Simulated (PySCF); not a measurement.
F$_{6}$Mo, charge -1, doublet, geometry from GFN2-xTB (such geometries of metal compounds can be far from the true shape) (the multiplicity is a formal guess) (core potentials on Mo).

The PySCF input:
```python
from pyscf import gto, scf, dft

mol = gto.M(
    atom='''
Mo   -0.000000   -0.000000   -0.000000
F     1.140238   -0.481208   -1.451712
F    -1.140238    0.481208    1.451712
F    -1.112596    0.749366   -1.122278
F    -0.930779   -1.655156   -0.182429
F     0.930779    1.655156    0.182429
F     1.112596   -0.749366    1.122278
''',
    basis='def2-svp',
    ecp={'Mo': 'def2-svp'},
    charge=-1,
    spin=1,
    verbose=4,
)

mf = dft.UKS(mol)
mf.xc = 'b3lyp'
mf = mf.density_fit(auxbasis='def2-universal-jkfit')
mf.kernel()
```

Task: What does this run give for the <S^2>, nuclear repulsion energy, number of basis functions, total energy, Mulliken (on the basis functions themselves) charges in atom order, HOMO energy?

Result: 
```
Property                                                                                                                           Value
------------------------------------------------------------------  --------------------------------------------------------------------
<S^2>                                                                                                                              0.752
nuclear repulsion energy                                                                                                     446.8237 Eh
number of basis functions                                                                                                            115
total energy                                                                                                                -667.1375 Eh
Mulliken (on the basis functions themselves) charges in atom order  Mo1 1.27, F2 -0.41, F3 -0.41, F4 -0.32, F5 -0.41, F6 -0.41, F7 -0.32
HOMO energy                                                                                                                     -1.30 eV
```

These values belong to the state on which the SCF converged, which isn't shown to be the lowest.

Task: Roughly what does it cost on one core?

Result: around 13 core-seconds (rough).
